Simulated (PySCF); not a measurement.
A PySCF script (with the pyscf-properties extension) for the NMR shieldings of `C/C=C/C(=O)Br`, C4H5BrO, on a GFN2-xTB geometry:

```python
import basis_set_exchange as bse
import numpy as np
from pyscf import gto, dft
from pyscf.prop import nmr

atoms = """
C    -1.781696    0.249814   -0.151003
C    -0.331271    0.214840   -0.436107
C     0.601087   -0.225549    0.415874
C     1.996123   -0.218554    0.040965
O     2.522122    0.131840   -0.961267
Br    3.137743   -0.927966    1.504620
H    -2.148138    1.272396   -0.239863
H    -2.315127   -0.346102   -0.891394
H    -2.004051   -0.127702    0.843233
H    -0.021057    0.575337   -1.409223
H     0.349689   -0.595686    1.397923
"""
names = dict.fromkeys(["C", "O", "Br", "H"], "pcSseg-1")
basis = {el: gto.basis.parse(bse.get_basis(n, elements=[el], fmt="nwchem")) for el, n in names.items()}
mol = gto.M(atom=atoms, basis=basis, charge=0, verbose=0)
mf = dft.RKS(mol, xc="PBE0")
mf.grids.level = 2
mf.grids.alignment = dft.numint.BLKSIZE   # the property module wants whole blocks of grid points
mf.conv_tol = 1e-9
mf.kernel()

calc = nmr.RKS(mf)   # GIAO
C = mf.mo_coeff
Co = C[:, mf.mo_occ > 0]
resp = mf.gen_response(singlet=True, hermi=2)
def vind(x):   # induced exchange potential for any number of trial vectors
    d = np.einsum("pi,xij,qj->xpq", C, 2 * x.reshape(-1, C.shape[1], Co.shape[1]), Co, optimize=True)
    return np.einsum("xpq,pi,qj->xij", resp(d - d.transpose(0, 2, 1)), C, Co, optimize=True).ravel()
mo1, _ = nmr.rhf.solve_mo1(calc, with_cphf=vind)
sigma = calc.kernel(mo1)
for i, s in enumerate(sigma):   # ppm
    w = np.linalg.eigvalsh((s + s.T) / 2)
    print("%2d %-2s iso %8.1f  s11 %8.1f  s22 %8.1f  s33 %8.1f" % (i, mol.atom_pure_symbol(i), w.mean(), *w))
```

Q: Give the expected output.

A: 
```
 0 C  iso    164.2  s11    146.7  s22    161.9  s33    183.8
 1 C  iso     26.4  s11    -86.2  s22     -1.3  s33    166.9
 2 C  iso     50.1  s11    -44.7  s22     93.9  s33    101.2
 3 C  iso      5.1  s11    -85.8  s22     36.3  s33     64.8
 4 O  iso   -247.2  s11   -643.0  s22   -316.4  s33    217.8
 5 Br iso   1507.1  s11    722.9  s22   1048.3  s33   2749.9
 6 H  iso     29.5  s11     25.9  s22     27.1  s33     35.4
 7 H  iso     29.5  s11     25.9  s22     27.1  s33     35.4
 8 H  iso     29.7  s11     25.8  s22     29.4  s33     34.0
 9 H  iso     24.4  s11     21.9  s22     23.0  s33     28.4
10 H  iso     25.3  s11     21.3  s22     22.3  s33     32.3
```

These numbers come from an equivalent density-fitted implementation of the same equations, which agrees with the script to about 0.01 ppm for H and up to a few tenths of a ppm for heavy atoms, so last digits may differ.

Relativistic effects, spin–orbit coupling among them, are left out; they matter for Br and for the light atoms bonded to it.

Size and cost of the density-fitted run: 151 basis functions, 29 s wall time on 1 thread of an Arm Neoverse N1, shared host; peak memory 0.8 GiB.
